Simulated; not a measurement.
Reactions of C2H7NSi, SMILES `C[SiH2]C=N`.

Computed with an electronic-structure code on PBE0-D4/def2-TZVP structures; ΔE is electronic, products minus reactants. CCSD(T)/CBS adds triple-zeta CCSD(T) − MP2 to the extrapolated MP2 energy (def2 sets, frozen cores). This one scheme is used for every species. Functionals use def2-TZVPP. B3LYP here is the variant with VWN-RPA as its local correlation; programs differ in this. Elements past krypton have def2 core potentials. For Ge, Mo, Te outer-core shells are correlated without core-valence functions, which leaves a few kJ/mol of doubt a bond. Scalar relativity is left out up to krypton. One conformer a species, not always the lowest.

```tsv
reaction	CCSD(T)/CBS(def2) (kcal/mol)
`C[SiH2]C=N` + `[NH2][GeH3]` → `C[SiH2][NH][GeH3]` + `C=N`	?
`C[SiH2]C=N` + `NBF` → `C[SiH2]B(N)F` + `C=N`	3.6
`C[SiH2]C=N` + `CC(O)F` → `CC(O)(F)C=N` + `C[SiH3]`	?
`C[SiH2]C=N` + `CB[TeH]` → `CB[Te]C` + `N=C[SiH3]`	?
`C[SiH2]C=N` + `NB(O)F` → `C[SiH2]OB(N)F` + `C=N`	-27.9
`C[SiH2]C=N` + `[OH][AlH2]` → `N=C[O][AlH2]` + `C[SiH3]`	3.1
`C[SiH2]C=N` + H₂O → `C[SiH2]O` + `C=N`	-23.7
`C[SiH2]C=N` + `N[SiH3]` → `N=C[SiH2][SiH2]N` + CH₄	-3.3
`C[SiH2]C=N` + `[NH]=[Mo](=[NH])([OH])[Cl]` → `N=C[SiH2]O` + `[CH3][Mo](=[NH])(=[NH])[Cl]`	-3.4
`C[SiH2]C=N` + `[AlH2][B]([SiH3])[SiH3]` → `C[SiH2][B]([AlH2])[SiH3]` + `N=C[SiH3]`	1.4
```

Problem. Fill in the missing values. (An estimate is asked.)

Solution. Computed: `C[SiH2]C=N` + `[NH2][GeH3]` → `C[SiH2][NH][GeH3]` + `C=N`: -17.2 kcal/mol; `C[SiH2]C=N` + `CC(O)F` → `CC(O)(F)C=N` + `C[SiH3]`: +0.2 kcal/mol; `C[SiH2]C=N` + `CB[TeH]` → `CB[Te]C` + `N=C[SiH3]`: +8.0 kcal/mol.

Largest T1 diagnostic: 0.021, for `[NH]=[Mo](=[NH])([OH])[Cl]`.

Wall-clock times of runs on species here (3 to 15 atoms): PBE0-D4/def2-TZVPP single point (26 runs), 0.2 to 10 s each on 2 to 4 threads, plus one NVIDIA H100 GPU for one of the runs; PBE0-D4/def2-TZVP vibrational analysis (20 runs), 0.8 s to 3.9 min each on 2 to 4 threads. They ran on various AMD EPYC, Arm Neoverse and Intel Xeon processors (where recorded). Some hosts and some GPUs were shared, and the program was a development build.
